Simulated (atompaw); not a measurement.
# Building the PAW (atompaw) potential for plutonium (LDA (PW92), scalar-relativistic).

The input file (atompaw 4.2.0.5):

```
Pu 94
LDA-PW scalarrelativistic loggrid 2001 logderivrange -2 5 176
7 7 6 5 0 0
7 0 1.5
7 1 0
6 2 0
5 3 6
0 0 0
c
c
c
c
c
c
v
c
c
c
c
c
v
c
c
c
v
c
v
3
3.00 2.25 2.35 1.50
y
2.6
n
y
0.45
n
y
0.05
n
y
0.85
n
custom rrkj gramschmidtortho sinc
4 -0.5 troulliermartins
3.00
3.00
3.00
3.00
3.00
3.00
3.00
1.40
PWSCFOUT
UPFDX 0.0125d0 UPFXMIN -7.d0 UPFZMESH 94.d0
END
```

Command:

```bash
atompaw < Pu.input > Pu.log
```

Resulting log (summary file):

```
[... start of the log left out ...]
         rc =    3.0127401460094938
        irc =         1529
   rc_shape =    2.2502755171260782
    rc_vloc =    2.3624181313475194
    rc_core =    1.5039418989751305
   Vloc: Norm-conserving Troullier-Martins with l= 4;e=  -5.0000E-01
   Projector type: RRKJ pseudization + Gram-Schmidt ortho.
   Sinc^2 compensation charge shape zeroed at   2.2503E+00

 Number of basis functions     8
 No.   n  nodes  l      Energy         Cp coeff         Occ
  1    7    6    0   -0.4814143E+00  0.1000000E+01  0.1500000E+01
  2  999    7    0    0.2600000E+01  0.3576757E+00  0.0000000E+00
  3    7    5    1   -0.2223035E+00  0.1000000E+01  0.0000000E+00
  4  999    6    1    0.4500000E+00  0.8013942E+00  0.0000000E+00
  5    6    3    2   -0.3054884E+00  0.1000000E+01  0.0000000E+00
  6  999    4    2    0.5000000E-01  0.4966640E-02  0.0000000E+00
  7    5    1    3   -0.3747599E+00  0.1000000E+01  0.6000000E+01
  8  999    2    3    0.8500000E+00  0.1148170E+01  0.0000000E+00

 Eigenvalues of overlap operator (in the basis of projectors):
    1       -4.80951950E-01
    2        7.70725340E-02
    3        1.72835876E-01
    4        9.20905885E+00
    5        1.47868285E+01
    6        2.17426172E+01
    7        2.91350900E+01
    8        9.11375321E+01

The overlap operator has at least one negative eigenvalue!
It might be not positive definite...
Program is stopping.
This probably means that your projectors are too similar
or that your PAW basis is incomplete.
Advice: try to change your input parameters (f.i. : reference energies).
```

The run stopped because the overlap operator built from these waves and projectors is not positive definite.

The run took about 22 s on one core of a shared server CPU.
